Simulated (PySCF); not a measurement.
The PySCF input:
```python
from pyscf import gto, scf, dft

mol = gto.Mole()
mol.atom = '''
    C    -0.158121    0.849492    0.000224
    C     0.972593    1.428190    0.015354
    Cl   -0.339905   -0.957409   -0.006518
    H    -1.134124    1.300848   -0.010446
    H     2.025674    1.309009    0.027792
'''
mol.basis = 'def2-svp'
mol.charge = 0
mol.spin = 1
mol.verbose = 4
mol.build()

mf = dft.UKS(mol)
mf.xc = 'revpbe'
mf.grids.atom_grid = (99, 590)
mf.grids.prune = None
mf.kernel()
```

### Question
What is the computed number of basis functions (PySCF with REVPBE/def2-SVP)?

### Answer
56

### Question
Estimate the dipole moment that REVPBE/def2-SVP returns for this input.

### Answer
1.09 D

### Question
What is the computed total energy (REVPBE/def2-SVP)?

### Answer
-537.192745 Ha

### Question
What <S^2> does REVPBE/def2-SVP give?

### Answer
0.758

### Question
Predict the nuclear repulsion energy from REVPBE/def2-SVP.

### Answer
80.0882 Eh

These values belong to the state on which the SCF converged, which isn't shown to be the lowest.

### Question
Roughly what does it cost on one core?

### Answer
very roughly 40 core-seconds.
